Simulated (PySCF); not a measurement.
# Two-component Hartree-Fock for Fr⁷⁶⁺ (francium, charge +76)

Start: [Ne] 3s1; 3s1/2 filled at m_j = +1/2. Calculated with PySCF 2.14 in an even-tempered Gaussian basis (17 s from 30 bohr⁻², ratio 2.4; 14 p from 39 bohr⁻², ratio 2.4; 4 d from 120 bohr⁻², ratio 2.6; 4 f from 180 bohr⁻², ratio 2.6): generalised Hartree-Fock with the X2C-1e Hamiltonian and a Gaussian nucleus; one run each with spin-orbit coupling (SO) switched off, then screened by Boettger's factors.

```json
{"spinor shell": "1s1/2", "electrons": "2", "ε, spin-free (eV)": "-109205.4", "ε, screened SO (eV)": "-109164.4", "weight of nominal j (screened SO)": "1.000", "rms radius, screened SO (bohr)": "0.0166"}
{"spinor shell": "2s1/2", "electrons": "2", "ε, spin-free (eV)": "-25796.2", "ε, screened SO (eV)": "-25786.0", "weight of nominal j (screened SO)": "1.000", "rms radius, screened SO (bohr)": "0.0661"}
{"spinor shell": "2p1/2", "electrons": "2", "ε, spin-free (eV)": "-22957.2", "ε, screened SO (eV)": "-25151.7", "weight of nominal j (screened SO)": "1.000", "rms radius, screened SO (bohr)": "0.0556"}
{"spinor shell": "3s1/2", "electrons": "1", "ε, spin-free (eV)": "-10597.7", "ε, screened SO (eV)": "-10595.9", "weight of nominal j (screened SO)": "1.000", "rms radius, screened SO (bohr)": "0.158"}
```

**Question.** Where does 2p3/2 lie, and what is the 2p spin-orbit splitting (screened SO)?

**Answer.** At -22151.7 eV, 3000.0 eV above 2p1/2.

```json
{"quantity": "E (hartree)", "spin-free": "-16291.38604", "screened SO": "-16335.86480"}
{"quantity": "M_J", "spin-free": "1/2", "screened SO": "1/2"}
{"quantity": "⟨J²⟩", "spin-free": "0.750", "screened SO": "0.750"}
{"quantity": "⟨L²⟩", "spin-free": "0.000", "screened SO": "0.073"}
{"quantity": "⟨S²⟩", "spin-free": "0.750", "screened SO": "0.823"}
```

Each row is a mean over spinors that exchange with the open shell spreads, by up to 22.635 eV (1s1/2).

Breit and QED terms are absent; they matter most for the inner s and p1/2 levels.

Densities and radii are taken from the X2C orbitals without a picture-change correction, which distorts them close to the nucleus.

Without spin-orbit coupling the j labels of p, d and f shells carry no meaning; the spin-free column gives the mean over the occupied spinors of each nl shell.
